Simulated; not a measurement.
The Ga1–H2 bond of FGaH4O (SMILES O.[F][GaH2]) is stretched (multiplicity 1, the rest rigid).
Geometry at rest (charge 0, multiplicity 1):
```xyz
7

Ga     0.35456    -0.41926    -0.04570
H      0.62778    -1.19265     1.27827
H      1.26664    -0.18702    -1.29555
F     -1.41405    -0.28321    -0.43271
O      0.03842     1.62799     0.61154
H     -0.90847     1.59972     0.38588
H      0.44161     2.30195     0.05002
```

Frozen-core correlation. Filled d and f shells under p-block atoms count as core.

The values were computed with an electronic-structure code (Gaussian orbitals).

Energies above the point at 1.557 Å (the B3LYP-D3(BJ) bond length), FIC-MRCISD+Q on CASSCF(2,2)/cc-pVTZ (kcal/mol): 6.22 at 1.402 Å; 2.72 at 1.713 Å; 86.25 at 4.984 Å.

### Question
Take the last value as the depth D of a Morse curve D(1 − e^(−a(R − R₀)))², fit a and R₀ to the two near points, and test it at 2.103 and 2.726 Å.

### Answer

With D = 86.3, both near points (counted from the curve's value at 1.557 Å) are met by a = 1.40 Å⁻¹ and R₀ = 1.572 Å, so k = 2Da² = 337 kcal/(mol Å²). The curve then gives 23.6 and 55.2 kcal/mol; the level itself gives 24.2 and 59.5, so Morse is off by -0.6 and -4.3.

The program is a first-principles code.
